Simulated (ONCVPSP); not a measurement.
**Building the ONCV potential for Ti (Z = 22) (PBE, fully relativistic).**

```json
{
  "Element": "titanium (Ti)",
  "Generator": "ONCVPSP 4.0.1",
  "Type": "optimised norm-conserving Vanderbilt (ONCV)",
  "Functional": "PBE",
  "Relativity": "fully relativistic",
  "Frozen core": "[Ar]",
  "Valence charge": "4",
  "Reference configuration": "3d2 4s2",
  "Partial waves": "4s: rc 2.40 bohr, ncon 4, nbas 7, qcut 3.5 1/bohr, 2 projectors, debl 2.9 Ha; p scattering state at 0.03 Ha: rc 2.30 bohr, ncon 4, nbas 8, qcut 3.8 1/bohr, 3 projectors, debl 3.6 Ha; 3d: rc 1.50 bohr, ncon 5, nbas 9, qcut 10.4 1/bohr, local",
  "Local potential": "the d channel",
  "Core correction": "Teter function fitted to the true core (icmod 2), fcfact 0.35"
}
```

Open shells are filled in proportion to 2j + 1.

Question: Does the generator finish with these settings?

Answer: Yes, a potential is produced.

Question: Estimate the cutoffs (Ha) at which the residual kinetic energy of the hardest occupied pseudo-wave falls to 1 and 0.1 mHa per electron.

Answer: 42 Ha and 48 Ha.

Question: What does a ghost test show?

Answer: Ghosts flagged at negative energy: s at -48.6 eV; GHOST(+) flagged for s at 144.6 eV, p1/2 at 157.6 eV, p3/2 at 158.2 eV. A true bound ghost makes a file unfit for plane-wave use.

Question: Which valence shell sets the plane-wave cutoff?

Answer: 3d: 42 Ha for 1 mHa per electron, against 3 Ha for 4s.

Its largest configuration-test error is +14 meV (3d2 4s0). 1 of 4 tests not solved or not reliable.

Time and hardware: the ONCVPSP run behind this needed 5.8 s on one thread (processor not recorded).
